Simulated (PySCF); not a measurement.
**²⁹Si chemical shifts**

PySCF 2.14.0 with density-fitted response routines calculation with NMR shieldings at PBE0/pcSseg-1/GIAO and GFN2-xTB structure; one computed conformer, non-relativistic Hamiltonian, gas phase, fast rotation and ring inversion assumed for equivalent nuclei.

Shieldings were converted by a linear fit to measured shifts: ²⁹Si (scatter 8.9 ppm rms, 25.8 ppm with the 6 outliers that the fit left out vs TMS, solution or neat liquid). Occasional misses reach two or three times the rms, and more in compound classes unlike the fitted ones.

Q: Give the ²⁹Si shifts of `C#C[Si@@H](O[SiH3])[Si@@H](C)P`, `[SiH3]c1cpcc([SiH3])n1`, `CC(C)N(C)N[SiH3]`.

A: 
```
                                                     compound                         environment  δ (ppm)
[CH:1]#[C:2][Si@@H:3]([O:4][SiH3:5])[Si@@H:6]([CH3:7])[PH2:8]  Si3: silicon bonded to C, O, Si, H    -38.2
[CH:1]#[C:2][Si@@H:3]([O:4][SiH3:5])[Si@@H:6]([CH3:7])[PH2:8]       Si5: silicon bonded to O, 3 H    -42.2
[CH:1]#[C:2][Si@@H:3]([O:4][SiH3:5])[Si@@H:6]([CH3:7])[PH2:8]  Si6: silicon bonded to C, P, Si, H    -57.1
                                       [SiH3]c1cpcc([SiH3])n1       silicon bonded to C, 3 H (×2)    -63.0
                                             CC(C)N(C)N[SiH3]            silicon bonded to N, 3 H    -55.1
```

Q: Match the shifts -1.7, -16.1, -63.0, -105.7, -125.7 ppm to `ClC/C=C1\C[SiH2]1`, `[SiH3][SiH3]`, `[SiH3]c1cpcc([SiH3])n1`, `C=C=C(CC=C)[Si@@H](Cl)CC`, `Cl[SiH2][C@H]1C=CC1`.

A: -1.7: C=C=C(CC=C)[Si@@H](Cl)CC (silicon bonded to 2 C, Cl, H); -16.1: Cl[SiH2][C@H]1C=CC1 (silicon bonded to C, Cl, 2 H); -63.0: [SiH3]c1cpcc([SiH3])n1 (silicon bonded to C, 3 H); -105.7: [SiH3][SiH3] (silicon bonded to Si, 3 H); -125.7: ClC/C=C1\C[SiH2]1 (silicon bonded to 2 C, 2 H, in a 3-membered ring).

Run times: 8 timed runs behind this (PBE0/pcSseg-1 NMR shielding; inputs of 8 to 23 atoms) took 2.5 s to 2.1 min of wall time each (median 67 s), on one thread of various Arm Neoverse and Intel Xeon processors (where recorded). Some hosts were shared with other jobs, which can slow a run.
